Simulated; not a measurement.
```xyz
11

O     1.121    2.137    0.664
Si    1.085    0.669   -0.104
C    -0.499   -0.367    0.392
C    -1.221   -1.036   -0.771
Zn   -0.107    0.056   -2.089
H     1.881    2.314    1.220
H     2.332   -0.061    0.311
H    -1.141    0.358    0.901
H    -0.149   -1.095    1.135
H    -2.297   -0.876   -0.788
H    -1.004   -2.099   -0.871
```

Total charge 0; spin multiplicity 1.

Question: List the PBE0/def2-TZVPP orbital energies in eV. (Estimate.)

Answer: The calculation gave: Occupied: -9458.48, -1802.70, -1151.96, -1014.32, -1014.29, -1014.23, -522.59, -278.00, -277.71, -144.92, -132.73, -99.60, -99.58, -99.54, -88.56, -88.55, -88.36, -27.97, -20.84, -16.79, -15.11, -14.05, -13.94, -13.84, -13.73, -13.64, -12.79, -12.13, -11.42, -10.25, -9.88, -9.58, -8.83, -6.73, -5.84. Lowest empty: -1.61, -0.92, 0.72, 1.12, 1.37, 1.96, 2.15, 2.69.
